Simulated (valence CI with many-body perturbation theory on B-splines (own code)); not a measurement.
# Rf⁺: calculated level list

Calculated by configuration interaction combined with many-body perturbation theory (CI+MBPT): three valence electrons over a frozen Dirac-Fock core [Rn] 5f14, a basis of 7 s, 7 p, 8 d, 6 f, 4 g, 1 h functions for each j, with the one-electron correlation potential Σ1, the two-electron term Σ2, the three-electron term Σ3, Breit, model QED; selected CI, second order for the rest, scaled by the run's own slope (own B-spline code, finite nucleus).

With an open or low-lying d shell, typical errors are a few hundred cm⁻¹, and configurations can be misplaced against each other by 1,000 to 3,000.

Levels 46 to 90 of 150, with energies above the lowest level, 6d 7s2 2D_3/2. "Leading %" is the weight of the configuration and term that name the level; weights of strongly mixed levels are sums over their largest components and can fall short.

```
No.  Configuration  Term     J  E (eV)  Leading %      g   Second component
 46       6d 7s 7p   4P°   5/2   6.827         36  1.290  26 % 6d 7s 7p 2D°
 47       6d 7s 7p   2P°   1/2   6.882         62  0.649    19 % 6d2 7p 2P°
 48         6d2 7p   4G°   7/2   6.903         57  1.054    19 % 6d2 7p 2F°
 49       6d 7s 7p   2F°   5/2   6.904         53  0.891    18 % 6d2 7p 4G°
 50            6d3    2H  11/2   6.922         98  1.091                   
 51       6d 7s 7p   2D°   3/2   7.108         23  1.053  21 % 6d 7s 7p 2P°
 52       6d 7s 7p   2F°   7/2   7.131         57  1.207  24 % 6d 7s 7p 4D°
 53            6d3    2D   5/2   7.225         79  1.211         6 % 6d3 4P
 54         6d2 7p   2D°   5/2   7.297         19  1.116  19 % 6d 7s 7p 2F°
 55            6d3    2G   9/2   7.323         60  1.085        25 % 6d3 2H
 56            6d3    2P   1/2   7.324         64  0.878     17 % 6d2 7s 2P
 57       6d 7s 7p   2F°   7/2   7.402         38  1.131    12 % 6d2 7p 4G°
 58         6d2 7p   4F°   3/2   7.455         45  0.781  16 % 6d 7s 7p 2D°
 59            6d3    2F   5/2   7.523         68  0.959        18 % 6d3 2D
 60         6d2 7p   4D°   1/2   7.633         41  0.742    17 % 6d2 7p 2S°
 61         6d2 7p   4G°   9/2   7.674         38  1.134    16 % 6d2 7p 2H°
 62            6d3    2F   7/2   7.681         87  1.134                   
 63       6d 7s 7p   2P°   3/2   7.803         44  1.279    10 % 6d2 7p 2D°
 64       6d 7s 7p   2P°   1/2   7.821         61  0.896     8 % 6d2 7p 4P°
 65       6d 7s 7p   2D°   5/2   7.871         35  1.115    28 % 6d2 7p 4F°
 66         7s 7p2    4P   1/2   7.874         66  2.388      8 % 7s 7p2 2S
 67         6d2 7p   4D°   1/2   7.883         39  1.367    28 % 6d2 7p 4P°
 68            6d3    2P   3/2   7.936         54  1.232        17 % 6d3 2D
 69         6d2 7p   4D°   3/2   7.938         52  1.184  12 % 6d 7s 7p 2P°
 70         6d2 7p   4F°   5/2   8.007         31  1.076    14 % 6d2 7p 4D°
 71         7s2 8s    2S   1/2   8.112         80  2.043      6 % 7s 7p2 4P
 72         6d2 7p   4F°   7/2   8.272         35  1.108    18 % 6d2 7p 4G°
 73         6d2 7p   4D°   7/2   8.392         37  1.192    20 % 6d2 7p 2G°
 74         6d2 7p   4D°   3/2   8.442         48  1.011    14 % 6d2 7p 4F°
 75         6d2 7p   4G°   9/2   8.516         52  1.087    27 % 6d2 7p 2H°
 76         6d2 7p   4D°   1/2   8.542         84  0.085  10 % 6d 7s 7p 2P°
 77         6d2 7p   4D°   5/2   8.562         39  1.126    25 % 6d2 7p 2F°
 78            6d3    2D   3/2   8.569         73  0.850    6 % 6d 7s 8s 2D
 79            6d3    2D   5/2   8.662         59  1.146        20 % 6d3 2F
 80         6d2 7p   4S°   3/2   8.747         40  1.641    19 % 6d2 7p 4P°
 81         6d2 7p   2G°   7/2   8.886         37  1.094    32 % 6d2 7p 4F°
 82         7s 7p2    4P   3/2   8.963         82  1.648      4 % 7s 7p2 2D
 83         6d2 7p   4F°   9/2   8.975         47  1.167    27 % 6d2 7p 2H°
 84         6d2 7p   2F°   5/2   9.001         35  1.103    33 % 6d2 7p 4D°
 85       6d 7s 8s    4D   1/2   9.025         95  0.000                   
 86       6d 7s 8s    4D   3/2   9.083         77  1.128   12 % 6d 7s 8s 2D
 87         6d2 7p   4D°   3/2   9.101         43  1.088    28 % 6d2 7p 2D°
 88         6d2 7p   2G°   7/2   9.141         45  1.040    17 % 6d2 7p 2F°
 89         6d2 7p   4G°  11/2   9.153         87  1.253    11 % 6d2 7p 2H°
 90         6d2 7p   2D°   3/2   9.155         30  1.142    18 % 6d2 7p 2P°
```

Names give the largest LS component (configuration and term), which can be under half, so a name can repeat, a term be missing and a line seem to break the LS rules; names also repeat where a configuration has a term twice.

Where two levels of one J and parity lie close, their mixing, g and order are uncertain.

Cost: the calculation behind this took 2.4 min of wall time on one thread of Intel Xeon at 2.3 GHz. The host was shared with other jobs, which can slow a run.
